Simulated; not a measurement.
Values are calculated unless marked as measured or tabulated.
Tl I, configuration [Xe] 4f14 5d9.5 6s2 6p1 7s0.5 (fractional occupations, a model configuration). Level of theory: scalar-relativistic Kohn-Sham, Wu-Cohen GGA, spin-polarised, spherical densities, point nucleus; open shells are filled with parallel spins first (spin-orbit coupling, left out, can overturn this in heavy ions) (a radial shooting solver on a logarithmic mesh with Libxc functionals).

Unscreened Slater integrals over Kohn-Sham orbitals (hartree). They are taken over the spin-up orbitals.

integral,value
"F0(7s,7s)",0.11566
"F0(7s,6p)",0.14345
"G1(7s,6p)",0.018714
"F0(7s,6s)",0.14792
"G0(7s,6s)",0.0052788
"F0(7s,5d)",0.15233
"G2(7s,5d)",0.0048459
"F0(6p,6p)",0.26738
"F2(6p,6p)",0.14079
"F0(6p,6s)",0.30733
"G1(6p,6s)",0.17751
"F0(6p,5d)",0.33796
"F2(6p,5d)",0.096449
"G1(6p,5d)",0.040390
"G3(6p,5d)",0.032289
"F0(6s,6s)",0.37822
"F0(6s,5d)",0.45077
"G2(6s,5d)",0.098940
"F0(5d,5d)",0.66117
"F2(5d,5d)",0.34202
"F4(5d,5d)",0.22680

Derived for the open shells (J is the average intra-shell exchange parameter used in DFT+U). 5d: Racah B = F2/49 - 5 F4/441 = 0.004408 hartree, C = 35 F4/441 = 0.01800 hartree, C/B = 4.08, F4/F2 = 0.663, J = (F2 + F4)/14 = 0.04063 hartree. 6p: J = F2/5 = 0.02816 hartree.

Time and hardware: the run behind this took 0.49 s of wall time on one thread (processor not recorded).
